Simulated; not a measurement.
Results of a calculation; reference values are marked as such.
Species: Hs V. Configuration: [Rn] 5f14 6d4.

Level of theory: scalar-relativistic Kohn-Sham, SOGGA, spin-unpolarised, spherical densities, point nucleus (a radial shooting solver on a logarithmic mesh with Libxc functionals).

Energy parts (eV):
| part | energy |
|---|---|
| total | -1159502.11 |
| kinetic | 1508784.68 |
| electron-nucleus | -3064144.55 |
| Hartree | 412892.24 |
| exchange-correlation | -17034.49 |

Orbitals (lengths in bohr, moments of r in powers of bohr; r(max) is where P^2 peaks):
| orbital | occ. | eigenvalue (eV) | <1/r> | r(max) | <r^4> | <r^2> |
|---|---|---|---|---|---|---|
| 1s | 2 | -175149.3 | 173.8 | 0.005746 | 7.701e-08 | 0.0001581 |
| 2s | 2 | -35062.07 | 40.91 | 0.03663 | 9.629e-06 | 0.002313 |
| 2p | 6 | -26862.40 | 29.84 | 0.03348 | 0.00001108 | 0.002341 |
| 3s | 2 | -9321.914 | 14.65 | 0.1056 | 0.0003420 | 0.01501 |
| 3p | 6 | -7126.119 | 11.65 | 0.1133 | 0.0004877 | 0.01765 |
| 3d | 10 | -5720.584 | 10.55 | 0.09361 | 0.0003893 | 0.01498 |
| 4s | 2 | -2632.304 | 6.401 | 0.2341 | 0.006455 | 0.06732 |
| 4p | 6 | -1922.396 | 5.266 | 0.2598 | 0.01020 | 0.08402 |
| 4d | 10 | -1387.094 | 4.726 | 0.2624 | 0.01242 | 0.09060 |
| 4f | 14 | -874.6663 | 4.375 | 0.2219 | 0.01164 | 0.08291 |
| 5s | 2 | -685.3169 | 3.009 | 0.4692 | 0.09674 | 0.2640 |
| 5p | 6 | -452.2261 | 2.478 | 0.5347 | 0.1749 | 0.3521 |
| 5d | 10 | -261.1148 | 2.104 | 0.5904 | 0.3118 | 0.4596 |
| 5f | 14 | -85.8585 | 1.631 | 0.6696 | 0.9778 | 0.7482 |
| 6s | 2 | -148.5318 | 1.330 | 0.9489 | 1.880 | 1.155 |
| 6p | 6 | -89.3882 | 1.024 | 1.156 | 4.748 | 1.813 |
| 6d | 4 | -44.1781 | 0.7230 | 1.515 | 18.54 | 3.478 |

The highest occupied level is 6d at -44.178 eV. Summed over all electrons, <r^2> = 47.82 bohr^2, which gives a Langevin (diamagnetic) susceptibility term of -37.9 x 10^-6 cm^3/mol.

The calculation behind this needed 0.22 s of wall time on one thread (processor not recorded).
